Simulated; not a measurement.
Species: neutral plutonium. Configuration: [Rn] 5f(5/2: 5, 7/2: 0) 7s2 7p(1/2: 1, 3/2: 0) (not the ground configuration). All-electron calculation, Dirac Kohn-Sham, BLYP, spin-unpolarised, spherical densities, finite nucleus; Fermi nuclear charge, rms radius 5.8948 fm. Program: a radial shooting solver on a logarithmic mesh with Libxc functionals.

Normalised radial functions P(r) = r R(r) (large component), r in bohr:

```
   r/bohr * 6s1/2, o 7s1/2, + 7p1/2 (the largest magnitude, 1.01, reaches the edge; | marks zero, & curves that meet)
 0.000883                             +o*
 0.001226                             +o*
 0.001715                             +o *
   0.0024                             +o *
 0.003359                             +o *
 0.004662                             +o  *
 0.006524                             |& *
  0.00913                             |& *
  0.01278                             o&
  0.01774                            *o+
  0.02482                         *  o|+
  0.03473                        *  o |+
   0.0486                         *  o+
  0.06746                            +|o*
   0.0944                           + | o    *
   0.1321                            +| o  *
   0.1848                        *  o | +
   0.2566                   *      o  | +
   0.3591                             +o*
   0.5025                         +   |    o         *
   0.7031                            +|o  *
   0.9761          *           o      |   +
    1.366  *                    o     |     +
    1.911            *                +    o
    2.675                    +   *    |             o
    3.713                +           *|              o
    5.195                 +           *         o
     7.27                      +      *   o
    10.17                          +  *o
    14.12                            +&
    19.76                             &
```

6s1/2: eigenvalue -53.277 eV, 5 radial nodes at r = 0.0148, 0.0613, 0.158, 0.346, 0.748 bohr, <r> = 1.41 bohr, 90 % of the charge inside 2.00 bohr. 7s1/2: eigenvalue -5.216 eV, 6 radial nodes at r = 0.0148, 0.0612, 0.157, 0.344, 0.728, 1.67 bohr, <r> = 3.79 bohr, 90 % of the charge inside 5.53 bohr. 7p1/2: eigenvalue -2.145 eV, 5 radial nodes at r = 0.0504, 0.149, 0.345, 0.764, 1.90 bohr, <r> = 4.97 bohr, 90 % of the charge inside 7.44 bohr.

Cost: the run behind this took 0.15 s of wall time on one thread (processor not recorded).
